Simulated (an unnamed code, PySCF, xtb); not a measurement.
Reaction 2 R1 → P1, each structure at its B3LYP-D3(BJ)/def2-TZVP stationary point, reached from a drawn start (curvature not checked).
R1: H2O (SMILES O), charge 0, multiplicity 1.
P1, H4O2 (SMILES O.O) (charge 0, multiplicity 1):
```csv
atom,x (Å),y (Å),z (Å)
O,0.0459,-1.2421,-0.0580
H,-0.8227,-1.5801,0.1864
H,0.6477,-1.5471,0.6300
H,0.0002,0.6886,-0.0520
O,-0.0590,1.6497,0.0705
H,0.1879,2.0310,-0.7770
```

P less R. No zero-point or thermal terms. One arrangement of each flexible species, with no search for the lowest. No counterpoise correction.

Correlated levels freeze the cores.

Run with the unnamed code; PySCF for the D3/D4 terms; xtb for the GFN methods. No computed number here is a measurement.

| level | reaction energy (kcal/mol) |
|---|---|
| GFN2-xTB | -4.97 |
| HF/aug-cc-pVQZ | -3.36 |
| BLYP-D4/def2-TZVPPD | -4.92 |
| revPBE-D3(BJ)/def2-TZVPPD | -4.43 |
| revPBE-D4/def2-TZVPPD | -4.55 |
| BHLYP/def2-TZVPPD | -4.90 |
| wB97M-V/def2-TZVPPD | -4.99 |
| MP2/aug-cc-pVDZ | ___ |
| SCS-MP2/aug-cc-pVQZ | ___ |

### Question
Some entries are withheld; supply them.

### Answer

- MP2/aug-cc-pVDZ, reaction energy (kcal/mol): -5.25
- SCS-MP2/aug-cc-pVQZ, reaction energy (kcal/mol): -4.62
